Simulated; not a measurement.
All-electron atom: Ra3+ in [Hg] 6p5 (the NIST ground configuration). Calculated with a radial shooting solver on a logarithmic mesh with Libxc functionals: Dirac Kohn-Sham, BLYP, spin-unpolarised, spherical densities, finite nucleus; open shells fill j = l - 1/2 first; Fermi nuclear charge, rms radius 5.7211 fm.

Spin-orbit splittings of the eigenvalues, e(l+1/2) - e(l-1/2), with zeta = 2 splitting/(2l+1) and mean radii in bohr:

shell  occ.  splitting (eV)  zeta (eV)  <r> j=l-1/2  <r> j=l+1/2
2p        6            3076       2051      0.04921      0.05889
3p        6           700.1      466.7       0.1480       0.1655
3d       10           145.2      58.08       0.1431       0.1484
4p        6           178.3      118.8       0.3429       0.3786
4d       10           33.12      13.25       0.3779       0.3889
4f       14           8.233      2.352       0.3850       0.3906
5p        6           39.19      26.13       0.7677       0.8490
5d       10           5.576      2.230       0.9773        1.008
6p        5           6.219      4.146        1.853        2.067

Time and hardware: the calculation behind this took 0.14 s (wall time) on one thread (processor not recorded).
